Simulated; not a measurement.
Reactions of `C=CC=[N][InH2]`.

Program: an electronic-structure code. Geometries: PBE0-D4/def2-TZVP. ΔE: electronic, gas phase. CCSD(T)/CBS is the MP2 limit (def2-TZVPP, def2-QZVPP) plus CCSD(T) − MP2 in def2-TZVPP, frozen cores. This one scheme is used for every species, atoms too. For atomizations the MP2-based limit and the directly extrapolated one differ by several kJ/mol either way, and by 10 to 25 for some Ge, Se and Sn compounds, so smaller differences from it don't rank the levels. Double bonds are as drawn, so ΔE can hold a change between cis and trans. Functionals use def2-TZVPP. B3LYP here is the variant with VWN-RPA as its local correlation; programs differ in this. Open shells (•) are unrestricted, without spin–orbit coupling. Spin–orbit coupling would lower the free atoms: a little for C; strongly for In. def2 core potentials past Kr. Bonds to Ga, I, In, Te are less sure, by a few kJ/mol each and by 10 to 20 or more in all where they break to atoms, as the def2 sets lack core-valence functions. Scalar relativity is left out up to krypton. Each species was taken in one conformer, which may not be the lowest.

```json
{"reaction": "`C=C/C=[N]\\[InH2]` + `CC[SiH3]` → `[SiH3]C[CH2][InH2]` + `C=CC=N`", "B3LYP-D4 (kJ/mol)": "53", "ωB97M-V (kJ/mol)": "40", "ωB97X-V (kJ/mol)": "44", "CCSD(T)/CBS(def2) (kJ/mol)": "41"}
{"reaction": "`C=C/C=[N]\\[InH2]` + HCl → `[Cl][InH2]` + `C=CC=N`", "B3LYP-D4 (kJ/mol)": "-110", "ωB97M-V (kJ/mol)": "-118", "ωB97X-V (kJ/mol)": "-118", "CCSD(T)/CBS(def2) (kJ/mol)": "-109"}
{"reaction": "`C=C/C=[N]\\[InH2]` + `O[SiH2][SiH3]` → `C=C[SiH2][SiH2]O` + `C=[N][InH2]`", "B3LYP-D4 (kJ/mol)": "21", "ωB97M-V (kJ/mol)": "13", "ωB97X-V (kJ/mol)": "15", "CCSD(T)/CBS(def2) (kJ/mol)": "17"}
{"reaction": "`C=C/C=[N]\\[InH2]` + HI → `[InH2][I]` + `C=CC=N`", "B3LYP-D4 (kJ/mol)": "-133", "ωB97M-V (kJ/mol)": "-141", "ωB97X-V (kJ/mol)": "-141", "CCSD(T)/CBS(def2) (kJ/mol)": "-139"}
{"reaction": "`C=C/C=[N]\\[InH2]` + `B[TeH]` → `[InH2][BH][TeH]` + `C=CC=N`", "B3LYP-D4 (kJ/mol)": "22", "ωB97M-V (kJ/mol)": "13", "ωB97X-V (kJ/mol)": "15", "CCSD(T)/CBS(def2) (kJ/mol)": "15"}
{"reaction": "`C=C/C=[N]\\[InH2]` → 3 C• + 6 H• + In• + N•", "B3LYP-D4 (kJ/mol)": "3996", "ωB97M-V (kJ/mol)": "4000", "ωB97X-V (kJ/mol)": "4000", "CCSD(T)/CBS(def2) (kJ/mol)": "3987"}
{"reaction": "`C=C/C=[N]\\[InH2]` + H₂ → `C=[N][InH2]` + `C=C`", "B3LYP-D4 (kJ/mol)": "1", "ωB97M-V (kJ/mol)": "-7", "ωB97X-V (kJ/mol)": "-7", "CCSD(T)/CBS(def2) (kJ/mol)": "-2"}
{"reaction": "`C=C/C=[N]\\[InH2]` + `O[SiH2][SiH3]` → `C=CO[SiH2][SiH3]` + `C=[N][InH2]`", "B3LYP-D4 (kJ/mol)": "74", "ωB97M-V (kJ/mol)": "71", "ωB97X-V (kJ/mol)": "69", "CCSD(T)/CBS(def2) (kJ/mol)": "81"}
{"reaction": "`C=C/C=[N]\\[InH2]` + CH₄ → `C/C=[N]\\[InH2]` + `C=C`", "B3LYP-D4 (kJ/mol)": "33", "ωB97M-V (kJ/mol)": "27", "ωB97X-V (kJ/mol)": "27", "CCSD(T)/CBS(def2) (kJ/mol)": "29"}
{"reaction": "`C=C/C=[N]\\[InH2]` + `[NH2][GaH][OH]` → `[OH][GaH][NH][InH2]` + `C=CC=N`", "B3LYP-D4 (kJ/mol)": "-9", "ωB97M-V (kJ/mol)": "-16", "ωB97X-V (kJ/mol)": "-16", "CCSD(T)/CBS(def2) (kJ/mol)": "-18"}
```

Largest T1 diagnostic: 0.017, for `C/C=[N]\[InH2]`.

Wall-clock times of runs on species here (2 to 13 atoms): PBE0-D4/def2-TZVPP single point (20 runs), 0.05 to 7.5 s each on 2 to 4 threads; B97M-V/def2-TZVPP single point (19 runs), 0.15 to 14 s each on 2 to 4 threads; CCSD(T)/def2-QZVPP single point (7 runs), 0.15 s to 7.5 min each on 2 to 4 threads, plus one NVIDIA H100 GPU for one of the runs; wB97M-V/def2-TZVPP single point (20 runs), 0.15 to 20 s each on 2 to 4 threads; PBE0-D4/def2-TZVP relaxation (20 runs), 0.15 s to 1.7 min each on 2 to 4 threads; PBE0-D4/def2-TZVP vibrational analysis (19 runs), 0.15 s to 4.1 min each on 2 to 4 threads. They ran on various AMD EPYC, Arm Neoverse and Intel Xeon processors (where recorded). Some hosts and some GPUs were shared, so the times are rough. The program was a development build.
